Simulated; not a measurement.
Reactions of AlBH$_{6}$OSi, SMILES `[AlH2][BH]O[SiH3]`.

Calculated with an electronic-structure code (gas phase, PBE0-D4/def2-TZVP geometries, no zero-point term in ΔE). CCSD(T)/CBS is the MP2 limit (def2-TZVPP, def2-QZVPP) plus CCSD(T) − MP2 in def2-TZVPP, frozen cores. For Ga outer-core shells are correlated without core-valence functions, which leaves a few kJ/mol of doubt a bond. Scalar relativity is left out up to krypton. One conformer a species, not always the lowest. Close contacts that the SMILES don't draw, and that count in the energies: S···Al 2.54 Å in `[AlH2][O]CS`.

Q: Order these by ΔE at CCSD(T)/CBS, lowest first. (Best estimate.)
A. `[AlH2][BH]O[SiH3]` + `OCS` → `[AlH2][O]CS` + `BO[SiH3]`
B. `[AlH2][BH]O[SiH3]` + `C=C(N)S` → `C=C(N)S[SiH3]` + `O[BH][AlH2]`
C. `[AlH2][BH]O[SiH3]` + `[NH2][GaH][SiH3]` → `[NH2][GaH][SiH2][SiH3]` + `O[BH][AlH2]`
D. `[AlH2][BH]O[SiH3]` + `CCN` → `CC[NH][AlH2]` + `BO[SiH3]`

A: A (-2.15 eV), D (-1.48 eV), B (+0.20 eV), C (+0.73 eV).

Largest T1 diagnostic: 0.015, for `[NH2][GaH][SiH2][SiH3]`.

Wall-clock times of runs on species here: PBE0-D4/def2-TZVP vibrational analysis (10 runs), 17 s to 3.9 min each. They ran on 2 to 4 threads of various AMD EPYC, Arm Neoverse and Intel Xeon processors (where recorded). Some shared hosts; development build.
